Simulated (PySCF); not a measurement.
Ga2(mu-H)2(H)4 (Ga2H6), SMILES [GaH3].[GaH3] (of the two monomers; the molecule is their bridged dimer), neutral, multiplicity 1. Atoms are numbered in the order given.

```xyz
8

Ga     0.0000     0.0000     1.3074
Ga     0.0000     0.0000    -1.3074
H      1.1770     0.0000     0.0000
H      0.0000     1.4119     1.9582
H      0.0000    -1.4119     1.9582
H     -1.1770     0.0000     0.0000
H      0.0000     1.4119    -1.9582
H      0.0000    -1.4119    -1.9582
```

Geometry: B3LYP-D3(BJ)/def2-TZVP. The isomer is the one that the SMILES or the coordinates give; other isomers of the formula were not compared.

Computed with ωB97X/def2-TZVPD (PySCF).

Mulliken values depend strongly on the basis, most of all with diffuse functions as here. Atomic charges (e):

```
atom  IAO  Mulliken
----  ---  --------
Ga1     ?      0.57
Ga2     ?      0.57
H3      ?     -0.18
H4      ?     -0.19
H5      ?     -0.19
H6      ?     -0.18
H7      ?     -0.19
H8      ?     -0.19
```

**Question.** What belongs in the gaps? (Estimate from the structure and the level; the computed values follow.)

**Answer.** 
- Ga1, IAO: 0.39
- Ga2, IAO: 0.39
- H3, IAO: -0.14
- H4, IAO: -0.13
- H5, IAO: -0.13
- H6, IAO: -0.14
- H7, IAO: -0.13
- H8, IAO: -0.13
